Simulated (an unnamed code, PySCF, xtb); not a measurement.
Energy difference 4 R1 + R2 → 4 P1 + P2, each structure at its B3LYP-D3(BJ)/def2-SVP stationary point, reached from a drawn start (curvature not checked).
P1: H2 (SMILES [H][H]), charge 0, multiplicity 1.
R1: H2O (SMILES O), charge 0, multiplicity 1.
R2: SiH4 (SMILES [SiH4]), charge 0, multiplicity 1.
P2, H4O4Si (SMILES O[Si](O)(O)O) (charge 0, multiplicity 1, Z-matrix in Å and degrees):
```
Si
O 1 1.6521
H 2 0.9644 1 115.43
O 1 1.6521 2 116.06 3 84.23
H 4 0.9644 1 115.43 2 84.23
O 1 1.6521 2 106.28 3 -33.67
H 6 0.9644 1 115.43 2 157.87
O 1 1.6521 2 106.28 3 -157.87
H 8 0.9644 1 115.43 2 33.67
```

| level | reaction energy (kJ/mol) | minus CCSD(T)/cc-pV(T+d)Z |
|---|---|---|
| GFN1-xTB | -356.8 | 9.0 |
| GFN2-xTB | -282.3 | 83.6 |
| HF/cc-pV(D+d)Z | -275.5 | 90.3 |
| SVWN5/def2-TZVPP | -350.7 | 15.2 |
| r2SCAN/def2-TZVPP | -372.4 | -6.5 |
| r2SCAN-D3(BJ)/def2-TZVPP | -374.6 | -8.7 |
| r2SCAN-D4/def2-TZVPP | -375.1 | -9.3 |
| B3LYP/def2-TZVPP | -337.7 | 28.2 |
| B3LYP-D3(BJ)/def2-TZVPP | -351.3 | 14.6 |
| PBE0/def2-TZVPP | -321.9 | 44.0 |
| M06-2X/def2-TZVPP | -399.6 | -33.7 |
| MP2/cc-pV(T+d)Z | -389.5 | -23.6 |
| MP2/cc-pV(Q+d)Z | -381.8 | -15.9 |
| CCSD(T)/cc-pV(T+d)Z | -365.9 | 0.0 |

 The comparison column counts from a level with limits of its own.

P less R. No zero-point or thermal terms. One arrangement of each flexible species, with no search for the lowest.

Frozen-core correlation throughout.

Run with the unnamed code with Gaussian orbitals; PySCF for M06-2X and the D3/D4 terms; xtb for the GFN methods. No computed number here is a measurement.
